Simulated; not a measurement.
Results of a calculation; reference values are marked as such.
Ca2+, 18 electrons, occupied as [Ne] 3s2 3p4 4p2 (not the ground configuration).

Level of theory: non-relativistic Kohn-Sham, PBE, spin-unpolarised, spherical densities, point nucleus (a radial shooting solver on a logarithmic mesh with Libxc functionals).

Energy parts (eV):
| part | energy |
|---|---|
| total | -18338.507 |
| kinetic | 18321.860 |
| electron-nucleus | -42841.794 |
| Hartree | 7123.176 |
| exchange-correlation | -941.749 |

Orbitals (lengths in bohr, moments of r in powers of bohr; <r^-3> diverges for s and p1/2; r(90%) holds 90 % of the orbital's charge):
| orbital | occ. | eigenvalue (eV) | r(90%) | <r^-3> | <r^2> |
|---|---|---|---|---|---|
| 1s | 2 | -3967.671 | 0.138 | - | 0.008037 |
| 2s | 2 | -448.5833 | 0.570 | - | 0.1587 |
| 2p | 6 | -372.6016 | 0.540 | 183.8 | 0.1329 |
| 3s | 2 | -78.3687 | 1.64 | - | 1.408 |
| 3p | 4 | -58.8613 | 1.78 | 22.62 | 1.607 |
| 4p | 2 | -15.8034 | 4.68 | 3.401 | 11.84 |

The highest occupied level is 4p at -15.803 eV. The electron density at the nucleus is 5330 e/bohr^3. Summed over all electrons, <r^2> = 34.05 bohr^2, which gives a Langevin (diamagnetic) susceptibility term of -27 x 10^-6 cm^3/mol. The density falls to 0.001 e/bohr^3 at r = 4.63 bohr.

Run time: the calculation behind this needed 0.06 s of wall time on one thread (processor not recorded).
